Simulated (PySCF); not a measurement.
The same groups moved round the core (silole chloro). Gas-phase values, no solvent. Strings in code marks are SMILES.

Calculation: B3LYP-D3(BJ)/def2-TZVP (PySCF). B3LYP has the VWN-RPA correlation part, as in Gaussian. Excitations are Tamm–Dancoff values on a coarser integration grid. The basis has no diffuse functions, so Rydberg states are missing or too high.

```csv
species,brightest of the four lowest singlets (TDA) (eV),HOMO (eV),dipole moment (D),S1 excitation (TDA) (eV)
`C1C=C([SiH2]C=1)Cl`,4.27,-6.50,1.66,4.27
`C1C(=C[SiH2]C=1)Cl`,5.85,-6.79,1.22,4.54
`Cl[SiH]1C=CC=C1`,4.31,-6.85,2.04,4.31
```
